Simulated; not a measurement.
Results of a calculation; reference values are marked as such.
Bi IV, 80 electrons, occupied as [Hg]. Level of theory: Dirac Kohn-Sham, BLYP, spin-unpolarised, spherical densities, point nucleus (a radial shooting solver on a logarithmic mesh with Libxc functionals).

Normalised radial functions P(r) = r R(r) (large component), r in bohr:

r           6s1/2    6p1/2
0.003166   0.0779   0.0157
0.004291   0.0875   0.0222
0.005816   0.0930   0.0316
0.007882   0.0903   0.0447
0.0106     0.0750   0.0617
0.01436    0.0414   0.0830
0.01946   -0.0120   0.1052
0.02617   -0.0758   0.1201
0.03547   -0.1308   0.1147
0.04806   -0.1366   0.0711
0.06514   -0.0579  -0.0176
0.08758    0.0858  -0.1209
0.1187     0.1985  -0.1696
0.1609     0.1299  -0.0785
0.2163    -0.1149   0.1200
0.2931    -0.2872   0.2437
0.3972    -0.0967   0.0919
0.5384     0.3068  -0.2369
0.7238     0.4150  -0.3780
0.981      0.0030  -0.1154
1.329     -0.5811   0.3796
1.787     -0.8361   0.7215
2.422     -0.6596   0.7164
3.283     -0.3113   0.4420
4.45      -0.0811   0.1607
5.982     -0.0105   0.0315
8.108     -0.0005   0.0025

6s1/2: eigenvalue -39.998 eV, 5 radial nodes at r = 0.0183, 0.0741, 0.191, 0.428, 0.982 bohr, <r> = 2.02 bohr, 90 % of the charge inside 2.89 bohr. 6p1/2 (empty): eigenvalue -30.031 eV, 4 radial nodes at r = 0.0619, 0.182, 0.434, 1.06 bohr, <r> = 2.33 bohr, 90 % of the charge inside 3.36 bohr.

The run behind this took 0.15 s of wall time on one thread (processor not recorded).
